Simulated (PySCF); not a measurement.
Molecule: `FC(F)(F)c1ccpcc1`, C$_{6}$H$_{4}$F$_{3}$P.

Bonds (- single, = double, # triple, : aromatic): F1-C2, C2-F3, C2-F4, C2-C5, C5:C6, C6:C7, C7:P8, P8:C9, C9:C10, C10:C5. C6 carries H11; C7 carries H12; C9 carries H13; C10 carries H14.

Frames of a GFN2-xTB Langevin trajectory at 200 K; GIAO PBE0/pcSseg-1 shieldings in PySCF, gas phase, non-relativistic; equivalent atoms averaged within each frame.

Scale: CFCl3 for ¹⁹F (σref 170.95); ¹³C (σref 186.93), ¹H (σref 31.72) vs TMS; ³¹P (σref 318.38) vs H3PO4 (reference shieldings calculated alike). The references are static minima.

Question: How do the shifts (ppm) fluctuate along the trajectory?

Answer: 
```csv
time (fs),F1/F3/F4,C7/C9,C5,C6/C10,C2,P8,H12/H13,H11/H14
optimised geometry,-76.7,166.1,136.7,136.1,134.4,256.5,9.47,8.55
250,-79.3,170.4,137.3,136.1,133.5,292.3,9.85,8.61
425,-78.3,174.2,128.6,133.3,128.0,289.3,9.77,8.37
625,-70.8,165.7,133.8,134.5,136.9,249.7,9.56,8.47
800,-69.5,165.5,140.3,140.4,136.9,254.4,9.60,8.51
1000,-70.0,167.0,139.0,135.3,138.4,268.3,9.85,8.31
mean of frames,-73.6,168.5,135.8,135.9,134.7,270.8,9.72,8.45
standard deviation,4.8,3.7,4.7,2.7,4.2,19.5,0.14,0.12
```

5 frames give an uncertainty of the mean of about the standard deviation over 2.2 at best, since frames this close in time may not be independent; classical motion lacks zero-point vibration, and the reference would need the same averaging.

Cost: 6 timed runs behind this (PBE0/pcSseg-1 NMR shielding; inputs of 14 atoms) took 37 s to 1.7 min of wall time each (median 73 s), on one thread of Arm Neoverse V1 or Intel Xeon at 2.5 GHz. The hosts were shared, so the times are rough.
